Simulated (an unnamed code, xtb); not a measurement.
One start relaxed at several levels (xtb for GFN2-xTB, else the unnamed code in def2-TZVP; the unnamed code runs restricted): Al2(mu-F)2F4 (intended: bonds 8 Al–F), bond Al1-F5 stretched by 0.5 A.

```xyz
8

Al    -0.0454     1.0095    -0.8608
Al     0.0833    -0.9732     0.9745
F     -1.0932     0.2223     0.3626
F      0.3569     2.4847    -0.3172
F     -0.6852     0.3969    -2.7899
F      1.1356    -0.1797    -0.2460
F      0.5792    -0.5181     2.4506
F     -0.3311    -2.4427     0.4263
```
Charge 0, spin multiplicity 1.

Bonds are judged by distance (1.2 times the sum of covalent radii, 1.32 for bridging hydrogen, 1.5 where pieces are held stiffly; atoms across a flat four-ring of two O, N, S or halogen bridges, and doubly bridged s-block atoms, are not joined).

```json
[
 {"level": "GFN2-xTB", "first stationary point": "minimum", "lowering from it (kcal/mol)": "0.0", "final structure": "same bonds", "point group": "D2h", "Al–F bonds (Å)": "1.622 to 1.792", "lowest mode (cm⁻¹)": "45", "rough cost (core-s, shared machine)": "-"},
 {"level": "PBE", "first stationary point": "minimum", "lowering from it (kcal/mol)": "0.0", "final structure": "same bonds", "point group": "D2h", "Al–F bonds (Å)": "1.646 to 1.822", "lowest mode (cm⁻¹)": "52", "rough cost (core-s, shared machine)": "300"},
 {"level": "PBE0", "first stationary point": "minimum", "lowering from it (kcal/mol)": "0.0", "final structure": "same bonds", "point group": "D2h", "Al–F bonds (Å)": "1.628 to 1.799", "lowest mode (cm⁻¹)": "55", "rough cost (core-s, shared machine)": "700"}
]
```
